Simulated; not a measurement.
Rn5+, 81 electrons, occupied as [Hg] 6p1.

Calculated with a radial shooting solver on a logarithmic mesh with Libxc functionals: Dirac Kohn-Sham, PBE, spin-unpolarised, spherical densities, finite nucleus; open shells fill j = l - 1/2 first; Fermi nuclear charge, rms radius 5.6915 fm.

Energy parts (eV):
total: -642365.87
kinetic: 760955.35
electron-nucleus: -1631900.44
Hartree: 240075.13
exchange-correlation: -11495.91

Orbitals (lengths in bohr, moments of r in powers of bohr; <r^-3> diverges for s and p1/2; r(90%) holds 90 % of the orbital's charge):
orbital  occ.  eigenvalue (eV)      <r>  <r^-3>  r(90%)  small-component weight
1s1/2       2        -98412.53  0.01505       -  0.0277                1.09e-01
2s1/2       2        -17951.08  0.06253       -  0.0985                2.53e-02
2p1/2       2        -17283.14  0.05103       -  0.0857                2.55e-02
2p3/2       4        -14532.65  0.06045   27700  0.0982                2.21e-02
3s1/2       2        -4444.564   0.1626       -   0.240                8.60e-03
3p1/2       2        -4139.278   0.1532       -   0.231                8.56e-03
3p3/2       4        -3517.197   0.1703    6675   0.255                7.57e-03
3d3/2       4        -3018.046   0.1475    1178   0.229                7.46e-03
3d5/2       6        -2887.788   0.1526   940.5   0.236                7.20e-03
4s1/2       2        -1102.372   0.3565       -   0.511                3.03e-03
4p1/2       2        -967.3761   0.3563       -   0.517                2.93e-03
4p3/2       4        -810.9942   0.3915    1690   0.566                2.55e-03
4d3/2       4        -591.6572   0.3923   274.7   0.583                2.34e-03
4d5/2       6        -562.5130   0.4033   213.8   0.599                2.25e-03
4f5/2       6        -276.2318   0.4042   49.69   0.634                1.90e-03
4f7/2       8        -269.1853   0.4100   46.87   0.643                1.86e-03
5s1/2       2        -256.6724   0.7692       -    1.09                8.84e-04
5p1/2       2        -207.6544   0.8103       -    1.16                7.95e-04
5p3/2       4        -174.8567   0.8932   351.4    1.28                6.72e-04
5d3/2       4        -104.1317    1.044   43.50    1.53                4.92e-04
5d5/2       6         -99.6045    1.075   33.35    1.58                4.66e-04
6s1/2       2         -72.8109    1.716       -    2.42                2.08e-04
6p1/2       1         -59.1797    1.904       -    2.70                1.70e-04
6p3/2       0         -53.4387    2.079   62.36    2.94                1.46e-04

The highest occupied level is 6p1/2 at -59.180 eV. For comparison, the ionisation energy in NIST's Atomic Spectra Database is 64 eV (theoretical). In exact Kohn-Sham theory the highest level is minus the ionisation energy, but local and semilocal functionals leave it too shallow, through self-interaction and a potential that decays too fast; potentials with the right tail come closer. The electron density at the nucleus is 3.76e+06 e/bohr^3. The density falls to 0.001 e/bohr^3 at r = 3.24 bohr.

Beside tabulated values, note that spin-unpolarised runs miss the spin-polarisation part of the exchange energy of open shells.

The run behind this needed 0.18 s of wall time on one thread (processor not recorded).
